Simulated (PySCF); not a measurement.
Choosing a molecule for a target property.

All species are isolated and taken at one optimised geometry, non-relativistic unless stated; the electronic structure was computed with PySCF and density fitting.

Dipoles, sizes and rotational constants follow the conformer. The torsions of the flexible species, by atom-mapped SMILES:
- `[F:1][CH2:2][C:3]#[C:4][CH2:5][C:6]([F:7])([F:8])[F:9]`: C4–C5–C6–F7 60°
- `[SiH3:1][CH2:2][SiH2:3][CH:4]1[CH2:5][O:6][CH2:7]1`: Si1–C2–Si3–C4 -57°, C2–Si3–C4–C5 -166°
- `[O:1]=[S:2](=[O:3])([OH:4])[OH:5]`: H–O4–S2–O1 155°, H–O5–S2–O1 21°
- `[F:1][C:2]1=[C:3]([C:4]([F:5])([F:6])[F:7])[CH2:8][CH2:9]1`: C2–C3–C4–F5 -121°
- `[NH2:1][CH:2]1[CH2:3][CH2:4]1`: H–N1–C2–C3 35°, H–N1–C2–C3 155°

The conformers of `C=CCC[SiH2][SiH2]O` aren't listed.

Task: Wanted: smallest rotational constant above 0.9 GHz (GFN2-xTB) and lowest triplet excitation (Tamm–Dancoff) below 4.3 eV (TDA CAM-B3LYP/def2-SVPD), at GFN2-xTB geometries. Which candidate meets both?
A. `FC1=C(C(F)(F)F)CC1`
B. `C/C=N\C`
C. `[SiH3]C[SiH2]C1COC1`
D. `OS(O)(=O)=O`
E. `FCC#CCC(F)(F)F`

Result: B. Computed values:
```
            species  smallest rotational constant  lowest triplet excitation (Tamm–Dancoff)
     FCC#CCC(F)(F)F                     0.593 GHz                                   5.28 eV
[SiH3]C[SiH2]C1COC1                     0.773 GHz                                   6.50 eV
 FC1=C(C(F)(F)F)CC1                     1.003 GHz                                   4.36 eV
            C/C=N\C                     4.487 GHz                                   4.21 eV
        OS(O)(=O)=O                     4.884 GHz                                   7.99 eV
```

Task: Wanted: lowest singlet excitation between 5.5 eV and 7 eV (TDDFT CAM-B3LYP/def2-SVPD) and HOMO energy above -8 eV (CAM-B3LYP/def2-SVPD), at GFN2-xTB geometries. Which candidate meets both?
A. `[SiH3]C[SiH2]C1COC1`
B. `NC1CC1`
C. `O=S(=O)(O)O`
D. `C/C=N\C`
E. `FCC#CCC(F)(F)F`
F. `FC1=C(C(F)(F)F)CC1`

Result: B. Computed values:
```
            species  lowest singlet excitation  HOMO energy
            C/C=N\C                    4.99 eV     -8.21 eV
     FCC#CCC(F)(F)F                    5.94 eV     -9.60 eV
             NC1CC1                    6.10 eV     -7.88 eV
[SiH3]C[SiH2]C1COC1                    6.77 eV     -8.60 eV
 FC1=C(C(F)(F)F)CC1                    7.16 eV     -9.39 eV
        O=S(=O)(O)O                    8.23 eV    -11.27 eV
```

Task: Wanted: static isotropic polarisability above 105 au (CAM-B3LYP/def2-SVPD) and HOMO–LUMO gap below 10 eV (CAM-B3LYP/def2-SVPD), at GFN2-xTB geometries. Which candidate meets both?
A. `FCC#CCC(F)(F)F`
B. `C1C(CO1)[SiH2]C[SiH3]`
C. `O=S(=O)(O)O`
D. `C[C@@H]1CN1`
E. `C=CCC[SiH2][SiH2]O`
F. `FC1=C(C(F)(F)F)CC1`

Result: E. Computed values:
| species | static isotropic polarisability | HOMO–LUMO gap |
| --- | --- | --- |
| O=S(=O)(O)O | 34.9 au | 11.39 eV |
| C[C@@H]1CN1 | 43.4 au | 9.82 eV |
| FC1=C(C(F)(F)F)CC1 | 59.6 au | 10.08 eV |
| FCC#CCC(F)(F)F | 62.6 au | 10.36 eV |
| C1C(CO1)[SiH2]C[SiH3] | 101.4 au | 9.52 eV |
| C=CCC[SiH2][SiH2]O | 108.7 au | 9.14 eV |

Task: Wanted: electronic spatial extent ⟨r²⟩ about the centre of nuclear charge above 1600 bohr² (CAM-B3LYP/def2-SVPD) and dipole moment below 3.2 D (CAM-B3LYP/def2-SVPD), at GFN2-xTB geometries. Which candidate meets both?
A. `O=S(=O)(O)O`
B. `FCC#CCC(F)(F)F`
C. `FC1=C(C(F)(F)F)CC1`
D. `[SiH3]C[SiH2]C1COC1`

Result: B. Computed values:
| species | electronic spatial extent ⟨r²⟩ about the centre of nuclear charge | dipole moment |
| --- | --- | --- |
| O=S(=O)(O)O | 363 bohr² | 2.89 D |
| FC1=C(C(F)(F)F)CC1 | 1123 bohr² | 3.46 D |
| [SiH3]C[SiH2]C1COC1 | 1562 bohr² | 1.88 D |
| FCC#CCC(F)(F)F | 1721 bohr² | 0.41 D |

Cost: 8 timed runs behind this (TDDFT CAM-B3LYP/def2-SVPD; inputs of 7 to 19 atoms) took 8.8 s to 2.1 min of wall time each (median 28 s), on one thread of Arm Neoverse N1 or Arm Neoverse V1 (where recorded). Some hosts were shared with other jobs.
